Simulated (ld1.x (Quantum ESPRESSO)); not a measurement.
Before and after: TM semilocal potential for einsteinium

```
Element                 : einsteinium
Generator               : ld1.x (Quantum ESPRESSO) 7.5
Type                    : norm-conserving Troullier–Martins (semilocal form)
Functional              : LDA (PZ)
Relativity              : scalar-relativistic
Frozen core             : [Rn]
Valence charge          : 13
Reference configuration : 5f11 6d0 7s2 7p0
Partial waves           : 7s (bound): rc 3.50 bohr; 7p (bound, empty): rc 4.05 bohr; 5f (bound): rc 1.20 bohr; 6d (bound, empty): rc 3.40 bohr
Local potential         : the d channel
Core correction         : none
```

Change: all radii scaled by about 1.40 (s 4.92, p 5.68, d 4.78, f 1.68 bohr).

Cutoffs: the cutoffs (Ry, on a coarse ladder) from which the occupation-weighted sum of valence levels, in a spherical-Bessel basis at the reference potential, stays within 10 and 1 mRy of its value at 400 Ry; they do not see the model core or the augmentation charge, which bear on the density cutoff. Errors are all-electron minus pseudo energies relative to the spin-unpolarised reference configuration.

Problem. What does the change do?

Solution. The potential gets softer (180 Ry and 200 Ry → 120 Ry and 180 Ry); of the 9 tests that both files solve, the error grows in 4 and shrinks in 3 by more than 15 % and 0.3 meV (median size 291.6 → 82.9 meV); neither file shows a bound ghost at the reference potential, the only one tested. A larger radius leaves more room for a smooth pseudo-wave, so fewer plane waves are needed. A semilocal file is local in each channel, so a ghost entry of none says nothing of the separable form that plane-wave codes build from it.

| quantity | base | changed |
| --- | --- | --- |
| cutoff, loose | 180 Ry | 120 Ry |
| cutoff, tight | 200 Ry | 180 Ry |
| loose cutoff by channel (10 mRy a level) | s 6 Ry, f 140 Ry | s 6 Ry, f 100 Ry |
| bound ghosts | none | none |
| error for 5f11 6d0 7s1 7p0, meV [ΔE 6.94 eV] | +15 | +7.7 |
| error for 5f11 6d0 7s0 7p0, meV [ΔE 19.68 eV] | +154 | -38 |
| error for 5f10 6d0 7s0 7p0, meV [ΔE 46.29 eV] | -341 | -1132 |
| error for 5f9 6d0 7s0 7p0, meV [ΔE 88.53 eV] | -2433 | -3941 |
| error for 5f11 6d0.5 7s1.5 7p0, meV [ΔE 1.71 eV] | -1.2 | +2.0 |
| error for 5f12 6d0 7s0 7p0, meV [ΔE 6.94 eV] | -292 | -83 |
| error for 5f11 6d0 7s1.5 7p0, meV [ΔE 2.77 eV] | +1.6 | +2.2 |
| error for 5f11 6d0 7s2 7p0 (spin-polarised), meV [ΔE -1.14 eV] | +1491 | +1453 |
| error for 5f11 6d0 7s1 7p0 (spin-polarised), meV [ΔE 5.55 eV] | +1541 | +1556 |

Changed file: These tests converged, but a pseudo level misses the all-electron one widely, so the file describes the atom poorly there or has found another state: 5f9 6d0 7s0 7p0: 5f by 3.8 eV (a node warning on the way).

Cost: two timed runs behind this needed 2.4 s of wall time each, on one thread (processor not recorded).
